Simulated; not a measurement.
Results of a calculation; reference values are marked as such.
The rutherfordium ion Rf2+, [Rn] 5f14 7s2. Level of theory: non-relativistic Kohn-Sham, PBE, spin-polarised, spherical densities, point nucleus (a radial shooting solver on a logarithmic mesh with Libxc functionals). Every spin shell is full or empty, so the densities are truly spherical. Functionals are evaluated on that one density, not self-consistently. Rank these orbital-free kinetic functionals by their error against the exact value of the orbitals, and give that value: Thomas-Fermi, von Weizsacker, TF + vW, TF + vW/9, TF + vW/5, LC94, APBEK, revAPBEK, Perdew 92, Thakkar, Pearson, LKT, PG1, DePristo-Kress, Ernzerhof.

Answer. Exact: 34334.7 hartree. From best to worst, with 100 (|E| - |E exact|)/|E exact| (equal figures are ties): LC94 +0.04, APBEK +0.06, revAPBEK +0.18, DePristo-Kress -0.19, Ernzerhof -0.45, Perdew 92 -0.62, TF + vW/9 -0.63, Pearson -0.75, Thakkar -0.84, TF + vW/5 +2.25, Thomas-Fermi -4.23, PG1 +11.22, LKT +14.43, TF + vW +28.17, von Weizsacker -67.60.

Time and hardware: the run behind this took 0.53 s (wall time) on one thread (processor not recorded).
